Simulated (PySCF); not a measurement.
## Core-level binding energies of `[SiH3]SC1CC1`

C₃H₈SSi.
Structure used (PBE0-D3(BJ)/def2-SVP), in Å, numbered top down from 1:
```
atom  x, y, z in Å
Si1    2.2799    0.3517    0.6675
S2     0.6099    1.4224   -0.1476
C3    -0.4799    0.0228   -0.4538
C4    -1.9470    0.2146   -0.2075
C5    -1.1536   -0.6887    0.6845
H6     3.3276    1.3731    0.9560
H7     2.8023   -0.6510   -0.3104
H8     1.9070   -0.3650    1.9247
H9    -0.1954   -0.5742   -1.3261
H10   -2.2639    1.1789    0.1986
H11   -2.6413   -0.2278   -0.9266
H12   -0.9326   -0.3382    1.6962
H13   -1.2911   -1.7698    0.5955
```

Level of theory: delta-SCF UKS SCAN, pcX-2 on the ionised atom, pcseg-1 elsewhere, spin-free X2C (PySCF 2.14.0). Vertical ΔSCF values, vacuum level as zero.

Question: Give the core binding energies atom by atom.

Answer: 
```
atom(s)                 environment     level  binding energy (eV)  2p1/2 (eV)  above the level's lowest (eV)  count
     S2   sulfur bonded to C and Si      S 1s              2476.61           –                           0.00      1
    Si1                SiH3 silicon     Si 1s              1846.81           –                           0.00      1
     C3  sp3 carbon bound to sulfur      C 1s               291.30           –                          +0.46      1
  C4/C5  three-membered-ring carbon      C 1s               290.84           –                           0.00      2
    Si1                SiH3 silicon  Si 2p3/2               107.02      107.64                           0.00      1
```

The listed C 1s values span 0.46 eV, from C4/C5 (bonded to 2 C and 2 H) to C3 (bonded to S, 2 C and H). Summing the Pauling electronegativity differences to the bonded atoms, each weighted by its formal bond order, gives -0.70 for the lowest site and -0.32 for the highest.

Question: What is the longest wavelength that can ionise Si 2p3/2 of Si1 vertically?

Answer: λ = hc/E = 12398.42 eV Å / 107.02 eV = 115.851 Å.

One atom of each set of topologically equivalent atoms was ionised and stands for the set; in this conformer not all members are related by symmetry, and their own values weren't computed. Not every level is listed. Spin–orbit coupling isn't in the SCF: each 2p doublet comes from a relaxed spin-free hole plus a matrix of the shell (mean-field spin–orbit coupling and the ground-state 2p splitting), with 2p3/2 averaged over its two sublevels. 2p1/2 minus 2p3/2 (ligand field included): Si 0.62 eV. Isolated species at its PBE0-D3(BJ)/def2-SVP geometry (one conformer only).

Time and hardware: the PySCF run behind this (13 atoms in its input) took 27 s of wall time on one thread of AMD EPYC 7R43, with a peak memory of 0.55 GiB. The host was shared with other jobs, which can slow a run.
